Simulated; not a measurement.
Reactions of C5H8O2 (`C=C(CC)C(=O)O`).

Program: an electronic-structure code. Geometries: PBE0-D4/def2-TZVP. ΔE: electronic, gas phase. CCSD(T)/CBS is the MP2 limit (def2-TZVPP, def2-QZVPP) plus CCSD(T) − MP2 in def2-TZVPP, frozen cores. This one scheme is used for every species. DFT in def2-TZVPP. B3LYP here is the variant with VWN-RPA as its local correlation; programs differ in this. Each species was taken in one conformer, which may not be the lowest.

| reaction | CCSD(T)/CBS(def2) (kcal/mol) |
| --- | --- |
| `C=C(CC)C(=O)O` + H₂ → `C=CCC` + `O=CO` | -4.0 |
| `C=C(CC)C(=O)O` + `C=CCCCC` → `C=CCCCCCC` + `C=CC(=O)O` | 3.9 |
| `C=C(CC)C(=O)O` → `C=CCOC(C)=O` | 11.9 |
| `C=C(CC)C(=O)O` → `CC(=O)CC(C)=O` | ? |
| `C=C(CC)C(=O)O` + CH₃SH → `CSC(=O)O` + `C=CCC` | 3.7 |
| `C=C(CC)C(=O)O` → `C=C(C)C(=O)OC` | 10.6 |
| `C=C(CC)C(=O)O` + H₂ → `C=C(C)C(=O)O` + CH₄ | ? |
| `C=C(CC)C(=O)O` → `CC1(C)COC1=O` | 7.7 |
| `C=C(CC)C(=O)O` + H₂ → `C=C(C=O)CC` + H₂O | ? |

Fill in the missing values. (Best estimate.)

The program gave: `C=C(CC)C(=O)O` → `CC(=O)CC(C)=O`: +4.6 kcal/mol; `C=C(CC)C(=O)O` + H₂ → `C=C(C)C(=O)O` + CH₄: -15.6 kcal/mol; `C=C(CC)C(=O)O` + H₂ → `C=C(C=O)CC` + H₂O: -1.0 kcal/mol.

Largest T1 diagnostic: 0.016, for `O=CO`.

Wall times of runs on species here: PBE0-D4/def2-TZVP vibrational analysis (11 runs), 0.15 s to 3.5 min each. They ran on 2 to 4 threads of various AMD EPYC, Arm Neoverse and Intel Xeon processors (where recorded), plus one NVIDIA H100 GPU for one of the runs. Some shared hosts and GPUs; development build.
